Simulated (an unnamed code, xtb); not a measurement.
One start, two levels: Ga2H2Cl4, drawn as Cl2HGa–GaHCl2 with terminal hydrogens (intended: bonds 4 Cl–Ga, 1 Ga–Ga, 2 Ga–H), flat 2D drawing taken as the geometry.

```xyz
8

Ga    -0.0590     0.8220    -0.7545
Ga     0.0589    -0.8209     0.7535
H      0.1427    -1.9891     1.8258
Cl    -2.1795     1.2067    -0.1696
Cl     2.0616     0.4372    -1.3394
H     -0.1425     1.9858    -1.8228
Cl    -2.0616    -0.4361     1.3383
Cl     2.1794    -1.2056     0.1686
```
Charge 0, spin multiplicity 1.

With GFN2-xTB as run in xtb the first stationary point (saddle of order 2 or more (24i, 24i, 18i, 13i cm⁻¹; values under 20i may be noise); D2h, probably held by the symmetry of the start) lies 625.1 kJ/mol below the start and is already split into two Cl2GaH; after following the imaginary mode down by a further 170.0 kJ/mol, it ends as a chlorine-bridged dimer (against the start: lost Ga1–Ga2; formed Ga1–Cl7, Ga2–Cl5); point group C2h.

Q: What does PBE0/def2-TZVP, restricted as run in the unnamed code give from the same start?

A: A different structure: the first stationary point (first-order saddle, 259i cm⁻¹ (smaller imaginary values count as noise); C2v) lies 730.4 kJ/mol below the start; after following the imaginary mode down by a further 19.14 kJ/mol, it ends as a complex of Cl2GaH + ClGa + ClH (closest contact H3···Cl7 2.3 Å), SMILES Cl.[Cl][GaH][Cl].[Cl][Ga]; point group Cs.
Bonds (Å): Ga1–Cl4 2.138, Ga1–Cl5 2.126, Ga1–H6 1.544, Ga2–Cl7 2.281, H3–Cl8 1.299; angles (°): Cl4–Ga1–Cl5 114.3, Cl4–Ga1–H6 122.0, Cl5–Ga1–H6 123.7; closest contact between the pieces: H3···Cl7 2.28. PBE0: Another start of this set ends 182.4 kJ/mol lower at this level (bonds 6 Cl–Ga, 2 Ga–H; C2v).
PBE0: At the end point: Distances between the pieces and their soft modes are only loosely converged. Bonds are judged by distance (1.2 times the sum of covalent radii, 1.32 for bridging hydrogen, 1.5 where pieces are held stiffly; atoms across a flat four-ring of two O, N, S or halogen bridges, and doubly bridged s-block atoms, are not joined).
